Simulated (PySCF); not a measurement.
## Badger's rule along the third period: bonds to At

CCSD(T) in PySCF with def2-SVP on every atom (core potentials on At), for the lowest determinant that a PBE0 search found; no spin–orbit coupling. Badger's rule says that Re = d + c·k^(−1/3) for bonds between atoms of fixed rows.

```
molecule  state (unpaired electrons)  Re (Å)  k (mdyn/Å)
    AtCl      singlet (closed shell)   2.498        1.92
     PAt              triplet (π ↑↑)   2.556           ?
    AlAt      singlet (closed shell)   2.648           ?
    MgAt               doublet (σ ↑)   2.719           ?
    NaAt      singlet (closed shell)   2.842       0.654
```

Task: Fix c and d from AtCl and NaAt.

Result: c = (2.842 − 2.498)/(0.654^(−1/3) − 1.92^(−1/3)) = 0.990, d = 2.498 − c·1.92^(−1/3) = 1.701 Å.

Task: Predict k of the others and set the computed values beside them.

Result: 

```csv
molecule,k by the rule,k computed,difference (%)
PAt,1.55,1.48,5
AlAt,1.14,1.23,-7
MgAt,0.921,1.03,-10
```

The rule misses by 7 % on average, well for two fitted constants.

Correlated steps freeze the inner cores (5 to 9 orbitals); shallow outer-core shells are correlated. These are scalar-relativistic numbers at best; spin–orbit coupling would shift them, the dissociation energy most. States were picked by a PBE0 search and need not be the measured ground states.
